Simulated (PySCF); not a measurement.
# Ac(71+): ionisation energy

Ac(71+) [Ar] (1S) → Ac(72+) [Ne] 3s2 3p5 (2P), as a difference of total energies. All numbers are calculated (PySCF 2.14, scalar relativity by spin-free X2C-1e, in an uncontracted even-tempered set (17 s from 23 bohr⁻², ratio 2.5; 13 p from 30 bohr⁻², ratio 2.5; 4 d from 120 bohr⁻², ratio 2.7; 4 f from 180 bohr⁻², ratio 2.7)). Correlated levels: outer shells: 1s2 frozen; virtual orbitals above 40 to 60 times the deepest correlated orbital energy dropped. The calculations carry no spin-orbit coupling.

| method | ionisation energy (eV) |
| --- | --- |
| UHF | 9235.1 |
| MP2 (outer shells) | 9236.3 |
| SCS-MP2 (outer shells) | 9236.2 |
| CCSD (outer shells) | 9236.3 |
| CCSD(T) (outer shells) | 9236.3 |

A first-order spin-orbit estimate (lowest level to lowest level, LS coupling) adds -256.3 eV.

Breit and QED terms and the two-electron picture change are absent.

For comparison: 8970 ± 60 eV (theoretical estimate listed by NIST; NIST Atomic Spectra Database, ionization energies).
